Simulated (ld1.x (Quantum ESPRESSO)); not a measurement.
Logarithmic derivatives: Po, PAW

| Quantity | Value |
| --- | --- |
| Element | Po |
| Generator | ld1.x (Quantum ESPRESSO) 7.5 |
| Type | PAW |
| Functional | LDA (PZ) |
| Relativity | fully relativistic |
| Frozen core | [Xe] 4f14 |
| Valence charge | 16 |
| Reference configuration | 5d10 6s2 6p3 (charge +1) |
| Partial waves | 6s (bound): rcut 1.55, rcutus 1.80 bohr; 6s channel at -0.75 Ry: rcut 1.55, rcutus 1.80 bohr; 6p (bound): rcut 2.20, rcutus 2.45 bohr; 6p channel at 0.95 Ry: rcut 2.20, rcutus 2.45 bohr; 5d (bound): rcut 1.55, rcutus 2.05 bohr; 5d channel at -1.65 Ry: rcut 1.55, rcutus 2.05 bohr |
| Local potential | all-electron potential smoothed inside 2.40 bohr (lloc = -1) |
| Core correction | a·sin(br)/r model core, default radius (ld1.x builds one for every PAW set, though the input has nlcc=.false.) |
| Augmentation charge | PSQ, inside the norm-conserving radii |

Open shells are filled in proportion to 2j + 1 (rel_dist='average').

The phase is arctan(r·u′/u) with u = r·R(r), unwrapped; energies in Ry, scanned from -5 to 5 Ry. A pole is an energy at which the radial function vanishes at the test radius. The pseudo phase is shifted by a multiple of π to meet the all-electron one at the reference energy, and phase errors are pseudo minus all-electron; the curves can meet again beyond the range given. Levels narrower than the energy grid can be missing from the lists of poles.

Question: For each channel, where are the poles, and over which energies does the pseudopotential scatter like the atom?

Answer:

```
channel  radius (bohr)  reference energy (Ry)  poles, all-electron  poles, pseudo  unbroken range about the reference energy with phases within 0.05 rad  phase error 1 Ry above the reference energy (rad)
      s           2.65                  -1.85                -0.97          -0.97                                                             above -2.1                                             +0.000
   p1/2           2.65                  -1.13                 0.26           0.26                                                              below 3.3                                             -0.000
   p3/2           2.65                  -0.92                 0.97           0.97                                                              below 3.8                                             -0.000
   d3/2           2.65                  -3.22          -3.16, 3.38    -3.16, 3.22                                                        the whole range                                             -0.000
   d5/2           2.65                  -2.96          -2.89, 3.58    -2.89, 3.43                                                        the whole range                                             -0.000
```

The ghost test of this file was not conclusive.

Phases in the p3/2 channel:

| E (Ry) | all-electron | pseudo |
| --- | --- | --- |
| -5.00 | 1.369 | 1.368 |
| -4.74 | 1.361 | 1.360 |
| -4.48 | 1.351 | 1.351 |
| -4.22 | 1.341 | 1.340 |
| -3.96 | 1.328 | 1.328 |
| -3.70 | 1.314 | 1.313 |
| -3.44 | 1.296 | 1.296 |
| -3.18 | 1.276 | 1.275 |
| -2.92 | 1.249 | 1.249 |
| -2.66 | 1.215 | 1.215 |
| -2.40 | 1.170 | 1.169 |
| -2.14 | 1.105 | 1.104 |
| -1.88 | 1.006 | 1.005 |
| -1.62 | 0.838 | 0.838 |
| -1.36 | 0.522 | 0.522 |
| -1.10 | -0.058 | -0.058 |
| -0.84 | -0.691 | -0.691 |
| -0.58 | -1.064 | -1.064 |
| -0.32 | -1.259 | -1.259 |
| -0.06 | -1.372 | -1.372 |
| 0.20 | -1.446 | -1.446 |
| 0.46 | -1.499 | -1.499 |
| 0.72 | -1.539 | -1.539 |
| 0.98 | -1.572 | -1.572 |
| 1.24 | -1.600 | -1.600 |
| 1.50 | -1.626 | -1.626 |
| 1.76 | -1.649 | -1.650 |
| 2.02 | -1.673 | -1.673 |
| 2.28 | -1.697 | -1.698 |
| 2.54 | -1.723 | -1.724 |
| 2.80 | -1.751 | -1.754 |
| 3.06 | -1.784 | -1.791 |
| 3.32 | -1.825 | -1.837 |
| 3.58 | -1.877 | -1.900 |
| 3.84 | -1.948 | -1.995 |
| 4.10 | -2.052 | -2.159 |
| 4.36 | -2.219 | -2.495 |
| 4.62 | -2.512 | -3.194 |
| 4.88 | -3.013 | -3.913 |

Timing: the calculation behind this took 1.7 s on one thread (processor not recorded).
